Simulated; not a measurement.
Input:

Input:
```yaml
crystal:
  periodic: [false, false, false]
  atoms:
    - {symbol: Y, position_ang: [0.65264796, -0.47129561, 0.65414316]}
    - {symbol: O, position_ang: [1.06004067, -0.01171887, -0.98829707]}
    - {symbol: Br, position_ang: [-1.67436448, 0.48807250, 0.38956327]}
basis:
  gaussian:
    orbitals: def2-TZVP
hamiltonian:
  xc: b3lyp
  dispersion: d3bj
total_charge: 1
magnetization: {spin_polarized: true, initial_magnetization: 1}
relax: {f_tol: 0.002, max_steps: 150}
```

Which total energy does the run end on?

-2687.56499 Eh (B3LYP-D3(BJ)/def2-TZVP). The basis has 119 functions.

The spin state was set by rule; other spins were not relaxed.
